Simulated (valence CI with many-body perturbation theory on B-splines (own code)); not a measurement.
## Which ion has this spectrum?

A relativistic CI+MBPT calculation for an atom or ion with 15 electrons gives these levels (Ry):

```csv
J,Parity,E,g
3/2,odd,0.00,1.30
3/2,even,28.76,0.76
5/2,even,68.89,1.17
3/2,odd,206.49,1.44
5/2,odd,207.66,1.16
1/2,odd,209.70,0.61
5/2,even,231.27,1.41
3/2,even,233.67,1.07
5/2,even,234.53,0.95
1/2,even,234.67,1.12
1/2,even,235.33,0.99
3/2,even,235.46,0.94
7/2,even,235.82,0.98
5/2,even,240.27,1.12
```

The energies are calculated, and their last digits are not significant.

Problem. Which is it?
A. Mt94+
B. Fl99+
C. Cn97+
D. Rg96+

Solution. D. Rg96+, ground level (3s^2 3p1/2^2 3p3/2) J=3/2.

Run time: the run behind this took 3.8 min of wall time on one thread of Intel Xeon Platinum 8259CL (Skylake/Cascade Lake). The host was shared, so the time is rough.
